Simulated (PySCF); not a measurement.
In(Cp) (C5H5In), SMILES [In+].c1ccc[cH-]1 (of its parts, which are bonded in the computed structure), neutral, multiplicity 1. Atoms are numbered in the order given.

```xyz
11

In     0.0000     0.0000    -1.0275
C      0.7121    -0.9801     1.4333
C     -0.7121    -0.9801     1.4333
C     -1.1521     0.3744     1.4333
C      0.0000     1.2114     1.4333
C      1.1521     0.3744     1.4333
H      1.3524    -1.8614     1.4697
H     -1.3524    -1.8614     1.4697
H     -2.1882     0.7110     1.4697
H      0.0000     2.3008     1.4697
H      2.1882     0.7110     1.4697
```

Geometry optimised at B3LYP-D3(BJ)/def2-SVP. The isomer is the one that the SMILES or the coordinates give; other isomers of the formula were not compared. The def2 effective core potentials stand for the cores of In; spin–orbit coupling is left out.

Calculation: PySCF with r2SCAN/def2-TZVP.

Gas-phase values at a fixed geometry.

Computed frontier levels, gap, dipole moment and polarisability:
The highest occupied level is -5.58 eV. The lowest empty level is -1.25 eV, the orbital gap is 4.32 eV and the dipole moment is 1.64 D. The quadrupole, principal values (traceless, Buckingham form, about the centre of nuclear charge) is -6.98, 3.49, 3.49 D·Å and the mean static polarisability is 98.1 bohr³ (14.54 Å³). The polarisability, principal values comes out as 90.0, 90.0, 114.4 bohr³.
